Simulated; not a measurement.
Species: Mo5+. Configuration: [Ar] 3d10 4s1.75 4p6 4d1 4f0.25 (fractional occupations, a model configuration).

Calculated with a radial shooting solver on a logarithmic mesh with Libxc functionals: Dirac Kohn-Sham, OLYP, spin-unpolarised, spherical densities, finite nucleus; open shells fill j = l - 1/2 first; Fermi nuclear charge, rms radius 4.4091 fm.

Energy parts (eV):
total: -110061.109
kinetic: 114131.983
electron-nucleus: -263380.277
Hartree: 42541.332
exchange-correlation: -3354.147

Orbitals (lengths in bohr, moments of r in powers of bohr; <r^-3> diverges for s and p1/2; r(90%) holds 90 % of the orbital's charge):
[
 {"orbital": "1s1/2", "occ.": "2", "eigenvalue (eV)": "-19880.37", "r(90%)": "0.0630", "<r^-3>": "-", "<r^4>": "7.213e-06", "<1/r>": "43.54", "small-component weight": "2.35e-02"},
 {"orbital": "2s1/2", "occ.": "2", "eigenvalue (eV)": "-2870.650", "r(90%)": "0.237", "<r^-3>": "-", "<r^4>": "0.001333", "<1/r>": "9.913", "small-component weight": "4.81e-03"},
 {"orbital": "2p1/2", "occ.": "2", "eigenvalue (eV)": "-2646.892", "r(90%)": "0.214", "<r^-3>": "-", "<r^4>": "0.0008853", "<1/r>": "9.888", "small-component weight": "4.82e-03"},
 {"orbital": "2p3/2", "occ.": "4", "eigenvalue (eV)": "-2540.364", "r(90%)": "0.220", "<r^-3>": "2396", "<r^4>": "0.0009911", "<1/r>": "9.416", "small-component weight": "4.66e-03"},
 {"orbital": "3s1/2", "occ.": "2", "eigenvalue (eV)": "-546.5018", "r(90%)": "0.632", "<r^-3>": "-", "<r^4>": "0.06827", "<1/r>": "3.396", "small-component weight": "1.29e-03"},
 {"orbital": "3p1/2", "occ.": "2", "eigenvalue (eV)": "-461.3426", "r(90%)": "0.639", "<r^-3>": "-", "<r^4>": "0.07058", "<1/r>": "3.296", "small-component weight": "1.23e-03"},
 {"orbital": "3p3/2", "occ.": "4", "eigenvalue (eV)": "-443.7247", "r(90%)": "0.654", "<r^-3>": "401.6", "<r^4>": "0.07751", "<1/r>": "3.182", "small-component weight": "1.19e-03"},
 {"orbital": "3d3/2", "occ.": "4", "eigenvalue (eV)": "-293.4232", "r(90%)": "0.657", "<r^-3>": "58.82", "<r^4>": "0.08007", "<1/r>": "2.997", "small-component weight": "1.08e-03"},
 {"orbital": "3d5/2", "occ.": "6", "eigenvalue (eV)": "-290.0701", "r(90%)": "0.662", "<r^-3>": "56.07", "<r^4>": "0.08253", "<1/r>": "2.968", "small-component weight": "1.07e-03"},
 {"orbital": "4s1/2", "occ.": "1.75", "eigenvalue (eV)": "-129.5460", "r(90%)": "1.55", "<r^-3>": "-", "<r^4>": "2.464", "<1/r>": "1.275", "small-component weight": "3.09e-04"},
 {"orbital": "4p1/2", "occ.": "2", "eigenvalue (eV)": "-104.2765", "r(90%)": "1.68", "<r^-3>": "-", "<r^4>": "3.397", "<1/r>": "1.173", "small-component weight": "2.70e-04"},
 {"orbital": "4p3/2", "occ.": "4", "eigenvalue (eV)": "-101.4697", "r(90%)": "1.71", "<r^-3>": "64.37", "<r^4>": "3.680", "<1/r>": "1.143", "small-component weight": "2.62e-04"},
 {"orbital": "4d3/2", "occ.": "1", "eigenvalue (eV)": "-62.5473", "r(90%)": "2.15", "<r^-3>": "6.709", "<r^4>": "8.900", "<1/r>": "0.9210", "small-component weight": "1.81e-04"},
 {"orbital": "4d5/2", "occ.": "0", "eigenvalue (eV)": "-62.1713", "r(90%)": "2.16", "<r^-3>": "6.403", "<r^4>": "9.104", "<1/r>": "0.9148", "small-component weight": "1.79e-04"},
 {"orbital": "4f5/2", "occ.": "0.25", "eigenvalue (eV)": "-29.7079", "r(90%)": "3.72", "<r^-3>": "0.2690", "<r^4>": "76.79", "<1/r>": "0.4998", "small-component weight": "5.55e-05"},
 {"orbital": "4f7/2", "occ.": "0", "eigenvalue (eV)": "-29.6990", "r(90%)": "3.72", "<r^-3>": "0.2678", "<r^4>": "76.94", "<1/r>": "0.4993", "small-component weight": "5.54e-05"},
 {"orbital": "5s1/2", "occ.": "0", "eigenvalue (eV)": "-48.2830", "r(90%)": "3.39", "<r^-3>": "-", "<r^4>": "57.39", "<1/r>": "0.5495", "small-component weight": "8.44e-05"},
 {"orbital": "5p1/2", "occ.": "0", "eigenvalue (eV)": "-41.0923", "r(90%)": "3.74", "<r^-3>": "-", "<r^4>": "84.87", "<1/r>": "0.4960", "small-component weight": "7.19e-05"},
 {"orbital": "5p3/2", "occ.": "0", "eigenvalue (eV)": "-40.5003", "r(90%)": "3.79", "<r^-3>": "13.66", "<r^4>": "89.67", "<1/r>": "0.4876", "small-component weight": "7.04e-05"}
]

The highest occupied level is 4f5/2 at -29.708 eV. The configuration is held as typed, so some empty levels lie below it. Summed over all electrons, <r^2> = 19.50 bohr^2, which gives a Langevin (diamagnetic) susceptibility term of -15.4 x 10^-6 cm^3/mol. The electron density at the nucleus is 9.08e+04 e/bohr^3. The density falls to 0.001 e/bohr^3 at r = 3.02 bohr.

The run behind this took 0.12 s of wall time on one thread (processor not recorded).
